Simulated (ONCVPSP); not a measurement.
**Building the ONCV potential for Si (Z = 14) (PBE, scalar-relativistic).**

The input file (ONCVPSP 4.0.1):

```
# ATOM AND REFERENCE CONFIGURATION
# atsym  z   nc   nv     iexc    psfile
  Si 14.00    3    2        4      upf
#
#   n    l    f
    1    0    2.00
    2    0    2.00
    2    1    6.00
    3    0    2.00
    3    1    2.00
#
# PSEUDOPOTENTIAL AND OPTIMIZATION
# lmax
    2
#
#   l,   rc,      ep,       ncon, nbas, qcut
    0    1.30    0.00    4    8    4.20
    1    2.35    0.00    3    7    3.00
    2    1.85    0.13    4    7    4.50
#
# LOCAL POTENTIAL
# lloc, lpopt,  rc(5),   dvloc0
    4    5    1.10    0.00
#
# VANDERBILT-KLEINMAN-BYLANDER PROJECTORs
# l, nproj, debl
    0    2    0.90
    1    1    1.50
    2    1    2.60
#
# MODEL CORE CHARGE
# icmod, fcfact, rcfact
    1    0.20    0.00
#
# LOG DERIVATIVE ANALYSIS
# epsh1, epsh2, depsh
   -2.00    5.00    0.02
#
# OUTPUT GRID
# rlmax, drl
    6.00    0.01
#
# TEST CONFIGURATIONS
# ncnf
    4
# nvcnf
#   n    l    f
    2
    3    0    2.00
    3    1    1.00
#
    2
    3    0    2.00
    3    1    0.00
#
    2
    3    0    1.00
    3    1    0.00
#
    2
    3    0    0.00
    3    1    4.00
#
```

Command:

```bash
oncvpsp.x < Si.dat > Si.out
```

Output (shortened: citation, most of the input echo, consistency checks and plot data are left out):

```
ONCVPSP  (Optimized Norm-Conservinng Vanderbilt PSeudopotential)
scalar-relativistic version 4.0.1

#   n    l    f        energy (Ha)
    1    0    2.00    -6.5631993E+01
    2    0    2.00    -5.1265474E+00
    2    1    6.00    -3.5117357E+00
    3    0    2.00    -3.9736459E-01
    3    1    2.00    -1.4998149E-01

Reference configufation results
  iterations    26
  all-electron total energy (Ha)   -2.89836820D+02

Begin loop to  construct optimized pseudo wave functions
and semi-local pseudopoentials for all angular momenta

   Wellstate for l =  0  n =  4
     eigenvalue =   0.5026
     asymptotic potential =   1.0026
     half-point radius =  4.3430

Calculating optimized projector #   1

 for l=   0

    Fraction of norm inside rc  0.125511
    Optimizing pswf for qcut=   4.21 a_B^-1,  ecut=   8.87 Ha

optimize: ERROR ps0norm > uunorm, code will stop
```

The run stopped because the continuity conditions at rc already need more norm inside rc than the all-electron wave has, so norm conservation cannot be met.

The run took about 0.22 s on one core of a shared server CPU.
